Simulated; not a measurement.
Problem. The mean radii <r> (bohr) of the occupied orbitals of an atom or ion are listed with their occupations. All-electron calculation, Dirac Kohn-Sham, PBEsol, spin-unpolarised, spherical densities, point nucleus. Program: a radial shooting solver on a logarithmic mesh with Libxc functionals.

| orbital | occ. | <r> |
|---|---|---|
| 1s1/2 | 2 | 0.01503 |
| 2s1/2 | 2 | 0.06236 |
| 2p1/2 | 2 | 0.05089 |
| 2p3/2 | 4 | 0.06026 |
| 3s1/2 | 2 | 0.1593 |
| 3p1/2 | 2 | 0.1499 |
| 3p3/2 | 4 | 0.1656 |
| 3d3/2 | 4 | 0.1428 |
| 3d5/2 | 6 | 0.1476 |
| 4s1/2 | 1 | 0.3133 |

Name the element and its charge. Open shells, if any, are shared by 2j + 1.

Solution. Z = 86, radon, charge +57: Rn57+ in [Ar] 3d10 4s1. The 1s radius gives Z: for a bare nucleus <r> = (2 gamma + 1)/(2Z) with gamma = sqrt(1 - (Z/c)^2), 0.01487 bohr for Z = 86, and screening makes it slightly larger (0.01503 here). The occupations add up to 29, and the charge is Z minus that.

Run time: the calculation behind this took 0.14 s (wall time) on one thread (processor not recorded).
